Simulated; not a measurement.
Hs I, 108 electrons, occupied as [Rn] 5f11 6d7 7s2 7p2 (not the ground configuration). Calculated with a radial shooting solver on a logarithmic mesh with Libxc functionals: Dirac Kohn-Sham, PBE, spin-unpolarised, spherical densities, finite nucleus; open shells fill j = l - 1/2 first; Fermi nuclear charge, rms radius 5.97 fm (estimated from 0.836 A^(1/3) + 0.57 fm).

Normalised radial functions P(r) = r R(r) (large component), r in bohr:

r           6p3/2    7s1/2
0.001473   0.0054   0.0570
0.001743   0.0072   0.0606
0.002062   0.0096   0.0638
0.002419   0.0126   0.0662
0.002862   0.0168   0.0680
0.003359   0.0219   0.0685
0.003973   0.0288   0.0674
0.0047     0.0376   0.0643
0.005515   0.0481   0.0589
0.006524   0.0618   0.0503
0.007718   0.0785   0.0383
0.009057   0.0973   0.0234
0.01071    0.1200   0.0044
0.01257    0.1438  -0.0166
0.01487    0.1697  -0.0403
0.01759    0.1941  -0.0636
0.02065    0.2124  -0.0827
0.02442    0.2215  -0.0955
0.02866    0.2149  -0.0968
0.0339     0.1856  -0.0830
0.04011    0.1286  -0.0515
0.04707    0.0476  -0.0066
0.05568   -0.0591   0.0497
0.06586   -0.1717   0.1022
0.07729   -0.2596   0.1327
0.09143   -0.2989   0.1274
0.1073    -0.2591   0.0788
0.1269    -0.1259  -0.0108
0.1501     0.0768  -0.1113
0.1762     0.2753  -0.1761
0.2084     0.4020  -0.1710
0.2465     0.3667  -0.0762
0.2893     0.1627   0.0691
0.3422    -0.1659   0.2090
0.4016    -0.4582   0.2550
0.4751    -0.5894   0.1673
0.562     -0.4477  -0.0336
0.6595    -0.0845  -0.2437
0.7802     0.4017  -0.3735
0.9156     0.8044  -0.3422
1.083      1.0372  -0.1453
1.281      1.0391   0.1520
1.503      0.8748   0.4365
1.779      0.6232   0.6531
2.104      0.3804   0.7425
2.469      0.2056   0.7123
2.921      0.0916   0.5944
3.427      0.0357   0.4440
4.054      0.0109   0.2889
4.796      0.0026   0.1651
5.628      0.0005   0.0851
6.658      0.0001   0.0363
7.876      0.0000   0.0129
9.242      0.0000   0.0039
10.93      0.0000   0.0009
12.83      0.0000   0.0002
15.18      0.0000   0.0000

6p3/2: eigenvalue -52.834 eV, 4 radial nodes at r = 0.0509, 0.141, 0.316, 0.680 bohr, <r> = 1.29 bohr, 90 % of the charge inside 1.85 bohr. 7s1/2: eigenvalue -10.926 eV, 6 radial nodes at r = 0.0111, 0.0480, 0.125, 0.269, 0.548, 1.18 bohr, <r> = 2.51 bohr, 90 % of the charge inside 3.65 bohr.

Time and hardware: the run behind this took 0.28 s of wall time on one thread (processor not recorded).
